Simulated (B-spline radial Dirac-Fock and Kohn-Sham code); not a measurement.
## Energy-loss ionisation edge N2 (4p1/2) of Pa

System: atomic protactinium, [Rn] 5f2 6d1 7s2. Method: the first Born approximation with generalised oscillator strengths from a Dirac-Hartree-Slater potential (longitudinal and transverse terms; continuum final states only, so no white lines or fine structure). Computed with a radial finite-basis atomic code. The edge is taken at 1224.0 eV (tabulated value).

The run's input, task.json:

```json
{"items": [{
  "Z": 91,
  "q": 0,
  "cfg": [[1, 0, 2], [2, 0, 2], [2, 1, 6], [3, 0, 2], [3, 1, 6], [3, 2, 10], [4, 0, 2], [4, 1, 6], [4, 2, 10], [4, 3, 14], [5, 0, 2], [5, 1, 6], [5, 2, 10], [5, 3, 2], [6, 0, 2], [6, 1, 6], [6, 2, 1], [7, 0, 2]],
  "A": 231,
  "rrms": 5.6995,
  "do": "eels",
  "beams": [[60, 20], [60, 100], [80, 50], [100, 5], [100, 50], [100, 100], [120, 5], [120, 50], [120, 100], [200, 10], [200, 50], [200, 100], [300, 5], [300, 100]],
  "edges": {"N2": 1224.0}
}]}
```

Command: `python xray2_run.py task.json out`

Generalised oscillator strength df/dE of the whole subshell in 10⁻³ per eV, against momentum transfer:

| q (1/a₀) | 1 eV above | 3 eV above | 40 eV above | 125 eV above |
| --- | --- | --- | --- | --- |
| 0.0400 | 0.224 | 0.224 | 0.227 | 0.225 |
| 0.0527 | 0.224 | 0.224 | 0.227 | 0.225 |
| 0.0695 | 0.224 | 0.224 | 0.227 | 0.225 |
| 0.0916 | 0.224 | 0.224 | 0.227 | 0.225 |
| 0.121 | 0.224 | 0.224 | 0.227 | 0.225 |
| 0.159 | 0.224 | 0.224 | 0.227 | 0.225 |
| 0.210 | 0.224 | 0.224 | 0.227 | 0.225 |
| 0.277 | 0.224 | 0.224 | 0.228 | 0.226 |
| 0.365 | 0.224 | 0.224 | 0.228 | 0.226 |
| 0.481 | 0.225 | 0.224 | 0.229 | 0.227 |
| 0.634 | 0.225 | 0.224 | 0.230 | 0.228 |
| 0.836 | 0.225 | 0.225 | 0.232 | 0.231 |
| 1.10 | 0.226 | 0.226 | 0.236 | 0.236 |
| 1.45 | 0.228 | 0.228 | 0.243 | 0.244 |
| 1.91 | 0.232 | 0.233 | 0.253 | 0.260 |
| 2.52 | 0.244 | 0.244 | 0.268 | 0.288 |
| 3.33 | 0.272 | 0.268 | 0.288 | 0.335 |
| 4.39 | 0.321 | 0.313 | 0.317 | 0.406 |
| 5.78 | 0.374 | 0.365 | 0.359 | 0.484 |
| 7.62 | 0.357 | 0.359 | 0.382 | 0.503 |
| 10.0 | 0.230 | 0.242 | 0.304 | 0.379 |
| 13.2 | 0.0928 | 0.102 | 0.144 | 0.171 |
| 17.5 | 0.0196 | 0.0226 | 0.0370 | 0.0423 |
| 23.0 | 0.00156 | 0.00229 | 0.00568 | 0.00618 |
| 30.3 | 0.000599 | 0.000675 | 0.00108 | 0.00114 |
| 40.0 | 0.000179 | 0.000200 | 0.000302 | 0.000320 |

As q goes to zero the values tend to the optical oscillator strength. At 125 eV above the edge the largest value on this grid is at q = 7.62 per a₀; a free electron at rest would take up the loss of 1349 eV at q = 9.96 per a₀, where the Bethe ridge forms once the loss is well above the edge energy.
